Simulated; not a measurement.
Reactions of Cl2H2OSTi, SMILES `[OH][Ti]([SH])([Cl])[Cl]`.

Calculated with an electronic-structure code (gas phase, PBE0-D4/def2-TZVP geometries, no zero-point term in ΔE). CBS: MP2 limit from def2 TZ/QZ plus the TZ coupled-cluster correction, frozen cores. This one scheme is used for every species. Elements past krypton have def2 core potentials. For Ge, Mo, Ti outer-core shells are correlated without core-valence functions, which leaves a few kJ/mol of doubt a bond. Scalar relativity is left out up to krypton. Each species was taken in one conformer, which may not be the lowest.

(1) Order these by ΔE at CCSD(T)/CBS, lowest first. (Best estimate.)
A. `[OH][Ti]([SH])([Cl])[Cl]` + `COB(C)F` → `[OH][Ti]([F])([Cl])[Cl]` + `COB(C)S`
B. `[OH][Ti]([SH])([Cl])[Cl]` + NH₃ → `[NH2][Ti]([OH])([Cl])[Cl]` + H₂S
C. `[OH][Ti]([SH])([Cl])[Cl]` + `[NH2][GeH2][Cl]` → `[NH2][Ti]([OH])([Cl])[Cl]` + `[SH][GeH2][Cl]`
D. `[OH][Ti]([SH])([Cl])[Cl]` + `[NH2][Mo]([F])(=[S])=[S]` → `[F][Ti]([SH])([Cl])[Cl]` + `[NH2][Mo]([OH])(=[S])=[S]`
E. `[OH][Ti]([SH])([Cl])[Cl]` + CH₃OH → `C[O][Ti]([SH])([Cl])[Cl]` + H₂O

Largest T1 diagnostic: 0.026, for `[OH][Ti]([SH])([Cl])[Cl]`, so its coupled-cluster energy is less sure.

## Answers

(1) E (-30.9 kJ/mol), C (-12.9 kJ/mol), D (+1.1 kJ/mol), A (+10.1 kJ/mol), B (+19.5 kJ/mol).

Wall times of runs on species here (3 to 12 atoms): PBE0-D4/def2-TZVP relaxation (15 runs), 0.6 s to 1.7 min each on 2 to 4 threads, plus one NVIDIA H100 GPU for one of the runs; PBE0-D4/def2-TZVP vibrational analysis (14 runs), 0.8 s to 2.4 min each on 2 to 4 threads. They ran on various AMD EPYC, Arm Neoverse and Intel Xeon processors (where recorded). Some hosts and some GPUs were shared, and the program was a development build.
